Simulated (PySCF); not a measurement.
Static response to an electric field

Species: C5H8O2.
Geometry (GFN2-xTB, Å), atoms numbered from 1 in this order:
```xyz
15
C5H8O2 angstrom
O     -2.4010    0.3557   -1.1389
C     -1.1805   -0.3301   -1.0715
C     -0.5379   -0.2146    0.3168
C      0.8021   -0.9688    0.4238
C      1.7675    0.1612    0.6504
C      1.0932    1.2988    0.7098
O     -0.2536    1.1730    0.5633
H     -2.2534    1.2459   -0.7953
H     -1.3980   -1.3769   -1.2957
H     -0.4729    0.0586   -1.8202
H     -1.2670   -0.5326    1.0705
H      0.8089   -1.6797    1.2523
H      1.0248   -1.5172   -0.4946
H      2.8255    0.0295    0.7457
H      1.4380    2.3051    0.8615
```

Level: CAM-B3LYP/def2-SVPD (PySCF), static field, nuclei fixed, core orbitals frozen in the response. The polarisability tensor in these axes (au):

```
x   70.57 -2.44  5.40
y   -2.44 67.57  1.90
z    5.40  1.90 55.06
```

Q: Give the principal values, the mean and the anisotropy Δα = √{½[(α1 − α2)² + (α2 − α3)² + (α1 − α3)²]}.

A: Principal values 52.92, 67.39 and 72.89 au; mean 64.40 au = 9.54 Å³ = 10.62 × 10⁻⁴⁰ C²·m²/J; Δα = 17.87 au (28 % of the mean).

Q: What is the dipole moment, and where does it point?

A: (2.12, -0.56, 0.59) D, 2.27 D in size, pointing from the negative to the positive side. Measured along this direction, the outermost atoms are O1 and H8 at the negative end and H14 at the positive end.

Q: Rayleigh depolarisation ratio (linearly polarised light, static tensor)?

A: ρ = 3Δα²/(45ᾱ² + 4Δα²) = 957.8/(186640 + 1277.1) = 0.0051.

Q: In a dilute gas of rigid molecules at 273 K, how does the orientational term μ²/3kT compare with the electronic polarisability?

A: In Gaussian units μ²/3kT = 45.47 Å³ against 9.54 Å³, a ratio of 4.76; the Debye molar polarisation (4π/3)N_A(α + μ²/3kT) is 138.8 cm³/mol, leaving out the vibrational part.

Q: Find the Langevin capture rate constant for H3+ (3.023 u) meeting this molecule (100.052 u), k = 2.342 × 10⁻⁹ cm³/s × √(α in Å³ / reduced mass in u).

A: The reduced mass is 2.93 u, so k = 4.22 × 10⁻⁹ cm³/s. The formula leaves out the permanent dipole, which adds to the capture rate.

Q: What would n − 1 = 2πNα be for an ideal gas of these molecules at 298.15 K and 1 atm, electronic part alone?

A: N = p/kT = 2.4615 × 10¹⁹ cm⁻³, so n − 1 = 2π × N × 9.54 × 10⁻²⁴ cm³ = 1476 × 10⁻⁶ at long wavelengths.

Q: In TDDFT the mean static polarisability is Σ f/ω² over all singlet excitations (ω in hartree). How much of it do the 8 lowest give? Their energies (eV) and oscillator strengths: 6.10, 0.0142; 6.40, 0.1439; 6.85, 0.0006; 7.07, 0.0184; 7.20, 0.0104; 7.45, 0.0066; 7.60, 0.0198; 7.86, 0.0135.

A: They add up to 3.82 au, 5.9 % of the 64.40 au; the largest single term is 2.60 au, from the state at 6.40 eV. Terms in order: 0.28, 2.60, 0.01, 0.27, 0.15, 0.09, 0.25, 0.16 au. Higher excitations give the rest. The strengths listed sum to 0.228.

One conformer (not necessarily the lowest) at the GFN2-xTB geometry, without solvent, vibrations or thermal averaging.

Run time: the TDDFT CAM-B3LYP/def2-SVPD run behind this (15 atoms in its input) needed 57 s on one thread (processor not recorded).
